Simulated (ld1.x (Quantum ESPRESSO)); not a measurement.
# astatine (At), TM semilocal: configuration errors across variants

astatine, norm-conserving Troullier–Martins (semilocal form), made with ld1.x (Quantum ESPRESSO) 7.5 (PBE, scalar-relativistic). Core [Xe] 4f14 5d10, reference 6s2 6p5. Waves: 6p (bound): rc 2.10 bohr; 6d channel at -0.2 Ry: rc 2.25 bohr; 6s (bound): rc 1.60 bohr. Local part: the s channel. Core correction: Bessel-smoothed model core inside 1.15 bohr.

All-electron excitation energies from the reference (eV): (1) 6s2 6p4 10.484; (2) 6s2 6p3 29.187; (3) 6s2 6p2 56.813; (4) 6s1 6p5 24.023; (5) 6s2 6p5.3 -1.676; (6) 6s1 6p6 12.865; (7) 6s2 6p1 93.928.

A semilocal file is local in each channel, so a ghost entry of none says nothing of the separable form that plane-wave codes build from it.

A true bound ghost makes a file unfit for plane-wave use even where its test errors are small: the radial tests pick states by their node count and pass the ghost by.

Errors AE − PS in meV (a dash: test not solved or not reliable):

```csv
change,(1),(2),(3),(4),(5),(6),(7),bound ghosts
base,-8.0,-37,-117,-44,+0.7,-29,-293,none
"all radii but the core radius scaled by about 0.81 (s 1.28, p 1.70, d 1.82 bohr)",-4.5,-19,-70,-24,+0.9,-28,-203,d
"all radii but the core radius scaled by about 0.92 (s 1.48, p 1.94, d 2.08 bohr)",-7.4,-34,-109,-43,+0.7,-30,-279,none
"all radii but the core radius scaled by about 1.10 (s 1.76, p 2.32, d 2.48 bohr)",-8.1,-38,-119,-43,+0.7,-27,-298,none
"all radii but the core radius scaled by about 1.24 (s 1.98, p 2.60, d 2.78 bohr)",-7.0,-35,-119,-32,+0.8,-20,-321,none
```

Task: Give the same row for: all radii but the core radius scaled by about 1.33 (s 2.12, p 2.80, d 3.00 bohr).

Result: -5.7, -31, -120, -23, +1.0, -17, -348; bound ghosts: none.

Run times: 6 timed runs behind this needed 1.5 to 1.6 s of wall time each (median 1.6 s), on one thread (processor not recorded).
